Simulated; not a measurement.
The gradient vanishes at this geometry of [Al(OH)4]−.

```xyz
9

Al     0.0000     0.3168     0.0000
O      1.2886     1.5790     0.0000
H      2.1333     1.0998     0.0000
O     -1.3394    -0.9591     0.0000
H     -1.0322    -1.8781     0.0000
O     -1.2888     1.5789     0.0000
H     -2.1335     1.0995     0.0000
O      1.3395    -0.9590     0.0000
H      1.0324    -1.8780     0.0000
```
Charge -1, spin multiplicity 1.

Problem. Is this stationary point a minimum or a saddle point for PBE/def2-TZVPD, restricted? Give the evidence from the Hessian.

Solution. First-order saddle, 157i cm⁻¹. Vibrational wavenumbers (cm⁻¹): 157i, 175, 304, 310, 343, 367, 421, 422, 503, 547, 553, 636, 677, 705, 832, 848, 889, 3726, 3728, 3738, 3743. The lowest imaginary mode moves mainly H5, H9. Stepping along it and relaxing lowers the energy by 29.8 kcal/mol: the bonds are kept (that point against this one: Al–O 1.79 against 1.80/1.85 Å; sorted bond angles differing by up to 62°), and the point group is then S4 (minimum).
